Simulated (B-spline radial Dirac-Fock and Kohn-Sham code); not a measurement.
**Characteristic X-ray lines: Sg⁶⁹⁺**

System: the Sg⁶⁹⁺ ion in the configuration 1s2 2s2 2p6 3s2 3p6 3d10 4s2 4p6 4d1 (predicted ground configuration).

The computed values come from a radial atomic solver: Dirac-Fock (average of configuration) total-energy differences with a finite nucleus, the Breit interaction including its frequency dependence, and self-energy and vacuum-polarisation corrections. A line energy is the difference of two single-hole energies; the list is a selection of electric-dipole transitions between resolved j subshells. Correlation energy is missing from these numbers.

```tsv
line	energy (eV)	wavelength (Å)
K-N3	163931.7	0.075632
K-N2	163261.0	0.075942
K-M3	158641.5	0.078154
K-M2	156678.4	0.079133
K-L3	140852.2	0.088024
K-L2	132966.6	0.093245
L1-N3	31986.5	0.38761
L1-N2	31315.9	0.39592
L2-N1	30074.1	0.41226
L1-M3	26696.3	0.46443
L2-M4	26345.3	0.47061
L1-M2	24733.3	0.50129
L2-M1	23256.2	0.53312
L3-N1	22188.5	0.55878
L3-M5	18818.6	0.65884
L3-M4	18459.7	0.67165
L3-M1	15370.6	0.80663
M1-N3	7708.9	1.6083
M1-N2	7038.3	1.7616
M2-N1	6362.2	1.9488
M4-N3	4619.8	2.6838
M3-N1	4399.2	2.8183
M5-N3	4260.9	2.9098
M4-N2	3949.2	3.1395
```
